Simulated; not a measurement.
Isoelectronic series with 4 electrons, all held in the configuration [He] 2s2, which need not be the ground one along the series. Method: scalar-relativistic Kohn-Sham, r2SCAN, spin-polarised, spherical densities, finite nucleus; meta-GGA in the generalised Kohn-Sham scheme; Fermi nuclear charge, rms radius of each element as measured or else 0.836 A^(1/3) + 0.57 fm; computed with a radial shooting solver on a logarithmic mesh with Libxc functionals. Total energies (hartree) and mean radii <r> (bohr):

ion    E (hartree)       2s       1s
Be       -14.65204    2.618   0.4182
Mg8+    -162.34245   0.5728   0.1294
Ca16+   -472.00332   0.3227  0.07617
Ni24+   -947.09223   0.2236  0.05369
Kr32+  -1593.09799   0.1701  0.04122
Ru40+  -2417.84604   0.1364  0.03325
Te48+  -3431.98035   0.1131  0.02767
Nd56+   -4649.7007  0.09592  0.02352
Er64+   -6089.7532  0.08259  0.02028
Os72+   -7777.2860  0.07186  0.01766
Po80+   -9746.0965  0.06296  0.01548
U88+   -12042.0884  0.05538  0.01361
Fm96+  -14732.4793  0.04875  0.01196

Timing: 13 timed runs behind this took 0.06 to 0.12 s of wall time each (median 0.07 s), on one thread (processor not recorded).
